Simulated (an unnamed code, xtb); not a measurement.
## C2HFSe: 4 structures ranked

4 gas-phase structures of C2HFSe, found in a search over its isomers (lower ones may exist). Each was relaxed with GFN2-xTB:

A. `C#C[Se]F`, a singlet
B. `FC=C=[Se]`, a singlet
C. `FC#C[SeH]`, a singlet
D. `FC1=C[Se]1`, a singlet

Which do you expect lowest at r2SCAN-D4/def2-SVP, and how would the others follow?

Calculated order at r2SCAN-D4/def2-SVP: B (0.0), C (86.0), D (86.2), A (88.7) kJ/mol. Less than 1 kcal/mol parts C and D; D and A, so the order within those pairs means little.

Energies above the lowest of each column, in kJ/mol; the last columns are at PBE0-D3(BJ)/def2-SVP geometries and were run for some of them only (a dash: not run or not comparable):

```tsv
structure	GFN2-xTB	HF/STO-3G	r2SCAN-D4/def2-SVP	PBE0-D3(BJ)/def2-SVP	CCSD(T)/def2-TZVPP
B	0.0	0.0	0.0	0.0	0.0
C	56.7	17.1	86.0	74.3	75.9
D	84.3	90.0	86.2	76.4	82.6
A	13.7	82.2	88.7	–	–
```

Every level run on B puts it lowest or level with the lowest. Frequencies (PBE0-D3(BJ)/def2-SVP) were run for B, C, D alone.

Over these structures GFN2-xTB departs from r2SCAN-D4/def2-SVP by 25.6 kJ/mol on average once a common shift is removed. The r2SCAN-D4/def2-SVP energy: about 0.87 s on a shared host (unnamed code).
